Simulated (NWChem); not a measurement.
Two isomers of C4H5NO, each optimised at PBE0/def2-SVP with NWChem. Flexible species stand in one conformer each, which need not be the lowest. 

A: n1coc(c1)C
B: C1CC(=N1)C=O

Task: Which is lower in energy, by how much, and how do their other properties compare?

Result: A is lower by 37.2 kcal/mol in electronic energy; with zero-point energies, B − A = 35.9 kcal/mol.
|  | A | B |
|---|---|---|
| highest occupied level (eV) | -6.90 | -7.58 |
| orbital gap (eV) | 7.06 | 5.41 |
| dipole (D) | 2.17 | 2.34 |
| highest harmonic frequency (cm⁻¹) | 3293 | 3167 |
| zero-point energy (kcal/mol) | 54.7 | 53.4 |
